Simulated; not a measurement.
Values are calculated unless marked as measured or tabulated.
All-electron atom: I2+ in [Kr] 4d9 5s2 5p4 (not the ground configuration). Code: a radial shooting solver on a logarithmic mesh with Libxc functionals. Model: Dirac Kohn-Sham, BLYP, spin-unpolarised, spherical densities, point nucleus; open shells are shared between the two j in proportion to 2j + 1.

Spin-orbit splittings of the eigenvalues, e(l+1/2) - e(l-1/2), with zeta = 2 splitting/(2l+1) and mean radii in bohr:

shell  occ.  splitting (eV)  zeta (eV)  <r> j=l-1/2  <r> j=l+1/2
2p        6           298.9      199.2      0.09845       0.1041
3p        6           56.26      37.51       0.3040       0.3155
3d       10           11.84      4.735       0.2864       0.2900
4p        6           11.17      7.449       0.7670       0.7944
4d        9           1.795     0.7179       0.8953       0.9058
5p        4           1.448     0.9651        2.078        2.157

Run time: the run behind this needed 0.2 s on one thread of Arm Neoverse N1. The host was shared, so the time is rough.
